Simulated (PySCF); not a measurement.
In(F)2(Me)(SH2) (CH5F2InS), SMILES S.[CH3][In]([F])[F] (of its parts, which are bonded in the computed structure), neutral, multiplicity 1.

The structure is a stationary point at B3LYP-D3(BJ)/def2-SVP. The structure was generated by enumeration; whether it is a known compound was not checked. The def2 effective core potentials stand for the cores of In; spin–orbit coupling is left out.

Two levels are set side by side: TDA-PBE/def2-SVPD (PySCF) and TDA-PBE0/def2-SVPD (PySCF). Vertical, same geometry. The lowest singlet is HOMO→LUMO 75 %, HOMO−1→LUMO 15 % with PBE and HOMO→LUMO 84 % with the other functional; states are paired by order. Differences are taken from unrounded values.

| quantity | TDA-PBE0 |
|---|---|
| lowest singlet excitation (eV) | 6.53 |
| lowest triplet excitation (TDA) (eV) | 5.40 |
| first bright state (f over 0.05) (eV) | 6.53 |
| its oscillator strength | 0.28 |

**Question.** What does TDA-PBE give, and how far is it from TDA-PBE0? (The exact figures need the calculation; the answer reports its results.)

**Answer.** 
```json
[
 {"quantity": "lowest singlet excitation (eV)", "TDA-PBE": "5.52", "TDA-PBE minus TDA-PBE0": "-1.01"},
 {"quantity": "lowest triplet excitation (TDA) (eV)", "TDA-PBE": "4.89", "TDA-PBE minus TDA-PBE0": "-0.51"},
 {"quantity": "first bright state (f over 0.05) (eV)", "TDA-PBE": "5.52", "TDA-PBE minus TDA-PBE0": "-1.01"},
 {"quantity": "its oscillator strength", "TDA-PBE": "0.12", "TDA-PBE minus TDA-PBE0": "-0.17"}
]
```

A lower first singlet is the usual sign of a functional without exact exchange. Differences between two approximate levels are no errors against the true value.

Rough cost on one machine, each run with all the roots and properties that it gave: TDA-PBE0 against TDA-PBE about 2 times.
